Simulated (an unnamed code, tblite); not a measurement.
Cost and result up the ladder for Cu(amdMe)(CNtBu) (C₉H₁₈CuN₃) (31 atoms). The state is a singlet with charge 0. Geometry: PBE-D4/def2-SVP.

Cartesian coordinates in Å:
```
Cu -0.4491 -0.6476 -0.3661
N -1.9254 -1.1796 -1.6779
C -2.8898 -0.7283 -2.6401
C -1.7592 -2.4680 -1.3578
C -2.5590 -3.5932 -1.9745
N -0.7937 -2.6615 -0.4518
C -0.4211 -3.9612 0.0291
H -2.7548 -1.1696 -3.6599
H -2.8074 0.3709 -2.7605
H -3.9526 -0.9326 -2.3492
H -2.0378 -3.9894 -2.8725
H -3.5612 -3.2527 -2.2979
H -2.6826 -4.4371 -1.2686
H 0.4214 -3.8654 0.7436
H -0.0778 -4.6613 -0.7741
H -1.2393 -4.4944 0.5788
C 0.4953 0.6832 0.3696
N 1.1195 1.5678 0.8615
C 1.8655 2.6354 1.4604
C 2.2174 2.2312 2.9066
C 3.1468 2.8496 0.6295
C 0.9920 3.9064 1.4487
H 2.8273 1.3069 2.9176
H 2.7952 3.0415 3.3933
H 1.2981 2.0507 3.4973
H 3.7451 3.6711 1.0703
H 2.8962 3.1171 -0.4155
H 3.7646 1.9305 0.6175
H 0.0585 3.7453 2.0226
H 0.7211 4.1860 0.4119
H 1.5468 4.7483 1.9080
```

The unnamed code on 2 threads of AMD EPYC 7R13 on a shared host and a share (18 GiB) of an NVIDIA H100 80GB HBM3; xTB runs through tblite. Times are rough, summed over both states, and most runs start from the orbitals of an earlier one. PBE0-D4/def2-TZVP serves as the yardstick here, not as an exact answer. The other state is a doublet.

The xTB rows come from tblite. B3LYP takes the VWN-RPA correlation. Single mean-field runs in def2-TZVP are fitted with def2-universal-jkfit.

Raw xTB energies of ions are shifted by several eV.

```tsv
level	functions	wall time
GFN2-xTB	75	-
GFN1-xTB	93	-
B3LYP-D4/def2-TZVP	525	9.7 s
PBE-D4/def2-TZVP (with forces)	525	15 s
PBE0-D4/def2-TZVP (with forces)	525	18 s
```

(1) Estimate what each level gives for the vertical IE (eV).

Results:

(1) 
```tsv
level	vertical IE (eV)	difference from PBE0-D4/def2-TZVP (eV)
GFN2-xTB	11.25	5.02
GFN1-xTB	11.94	5.70
B3LYP-D4/def2-TZVP	6.32	0.09
PBE-D4/def2-TZVP (with forces)	6.27	0.04
PBE0-D4/def2-TZVP (with forces)	6.23	0.00
```
